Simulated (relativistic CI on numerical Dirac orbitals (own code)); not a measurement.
# Inner-shell lines of Rf⁸³⁺

Computed by Dirac-Coulomb-Breit CI, KLI orbitals optimised for each configuration, model QED (radiative potential, 1s self-energy scaled to tabulated hydrogen-like ionisation energies), unscaled Slater integrals (own radial code, finite nucleus).

CI space (outside the closed core 2s2 2p6 3s2 3p6): 1s2.3d3, 1s.3d3.4p. Levels of other configurations are missing.

The table holds the strongest lines. The upper levels have an inner-shell vacancy. Auger decay, open to those above the ionisation limit, is not computed, and radiative decays to configurations outside the model are missing too. Absolute energies can be off by a few tenths of a per cent, so close lines can change order. LS names give the leading component, which can be well under half, for lower levels too. Brackets number the levels in order of energy.

| E (eV) | Upper | Lower | A (s⁻¹) | gA (s⁻¹) |
| --- | --- | --- | --- | --- |
| 156808.2 | 1s.3d3.4p 2I°_13/2 [57] | 1s2.3d3 2H_11/2 [11] | 2.92e+15 | 4.09e+16 |
| 157550.7 | 1s.3d3.4p 2D°_5/2 [139] | 1s2.3d3 2D_5/2 [7] | 6.27e+15 | 3.76e+16 |
| 157553.8 | 1s.3d3.4p 2F°_7/2 [140] | 1s2.3d3 2D_5/2 [7] | 6.43e+15 | 5.14e+16 |
| 157553.9 | 1s.3d3.4p 2G°_7/2 [122] | 1s2.3d3 2G_7/2 [5] | 4.94e+15 | 3.95e+16 |
| 157555.1 | 1s.3d3.4p 2H°_9/2 [118] | 1s2.3d3 2H_9/2 [4] | 4.20e+15 | 4.20e+16 |
| 157555.2 | 1s.3d3.4p 2H°_9/2 [123] | 1s2.3d3 2G_7/2 [5] | 5.84e+15 | 5.84e+16 |
| 157556.5 | 1s.3d3.4p 2I°_11/2 [120] | 1s2.3d3 2H_9/2 [4] | 5.84e+15 | 7.00e+16 |
| 157565.6 | 1s.3d3.4p 4D°_7/2 [177] | 1s2.3d3 4P_5/2 [13] | 6.43e+15 | 5.14e+16 |
| 157566.0 | 1s.3d3.4p 4F°_7/2 [152] | 1s2.3d3 4F_7/2 [8] | 4.81e+15 | 3.85e+16 |
| 157566.1 | 1s.3d3.4p 4G°_9/2 [153] | 1s2.3d3 4F_7/2 [8] | 3.80e+15 | 3.80e+16 |
| 157566.6 | 1s.3d3.4p 4G°_11/2 [158] | 1s2.3d3 4F_9/2 [9] | 5.47e+15 | 6.56e+16 |
| 157567.1 | 1s.3d3.4p 2H°_11/2 [176] | 1s2.3d3 2H_11/2 [11] | 4.28e+15 | 5.14e+16 |
| 157568.1 | 1s.3d3.4p 2G°_9/2 [160] | 1s2.3d3 4F_9/2 [9] | 4.21e+15 | 4.21e+16 |
| 157570.0 | 1s.3d3.4p 2G°_9/2 [197] | 1s2.3d3 2F_7/2 [14] | 6.04e+15 | 6.04e+16 |
| 157571.5 | 1s.3d3.4p 2I°_13/2 [183] | 1s2.3d3 2H_11/2 [11] | 5.95e+15 | 8.34e+16 |
| 157572.9 | 1s.3d3.4p 2F°_5/2 [209] | 1s2.3d3 2D_3/2 [16] | 6.02e+15 | 3.61e+16 |
| 157580.8 | 1s.3d3.4p 4G°_11/2 [214] | 1s2.3d3 2G_9/2 [17] | 6.44e+15 | 7.73e+16 |
| 157581.3 | 1s.3d3.4p 2D°_5/2 [222] | 1s2.3d3 2P_3/2 [18] | 6.15e+15 | 3.69e+16 |
| 157581.6 | 1s.3d3.4p 2F°_7/2 [229] | 1s2.3d3 2D_5/2 [19] | 6.87e+15 | 5.50e+16 |
| 157581.8 | 1s.3d3.4p 2G°_9/2 [215] | 1s2.3d3 2G_9/2 [17] | 6.79e+15 | 6.79e+16 |

Timing: the calculation behind this took 0.2 s of wall time on one thread (processor not recorded).
